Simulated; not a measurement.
Input (wB97X/def2-TZVPD):

Input:
```yaml
crystal:
  periodic: [false, false, false]
  atoms:
    - {symbol: Ta, position_ang: [0.05661744, 0.12723020, 0.10502001]}
    - {symbol: O, position_ang: [1.31724665, -0.78285220, -0.97746607]}
    - {symbol: O, position_ang: [-0.70968001, -1.14146538, 1.05166593]}
    - {symbol: O, position_ang: [-1.12420080, 0.76334200, -1.03250748]}
basis:
  gaussian:
    orbitals: def2-TZVPD
hamiltonian:
  xc: {name: wB97X}
total_charge: -1
```

Output:

```
Functional definition: wB97X
integrals: 0.10 GiB planned
936 factors; their error is unknown
integrals: 0.14 GiB planned
245 factors; integrals over basis functions are off by at most 2.2e-5 eV
mean field: 0.82 GiB planned
mean field evaluation 1: about -7685.9894 eV, gradient 7.7e1 eV
mean field evaluation 2: about -7586.5554 eV, gradient 2.4e2 eV
mean field evaluation 4: about -7697.6910 eV, gradient 1.7e1 eV
mean field evaluation 8: about -7698.1916 eV, gradient 9.0e-2 eV
mean field evaluation 16: about -7698.1829 eV, gradient 4.2e-4 eV
mean field -7698.18289797 eV, -282.9030034847 hartree, gradient 5.5e-5 eV, S^2 0.000000; 0 other end points of the search recorded, 0 dependent functions left out
reference -7698.18285916 eV, -282.9030020585 hartree; 19, 19 occupied and 144, 144 virtual orbitals, 936 factors
Total energy: -7698.18285916 eV, -282.9030020585 hartree
```

This state (charge -1, singlet) is run at the relaxed geometry of the species with charge 0 and multiplicity 2.
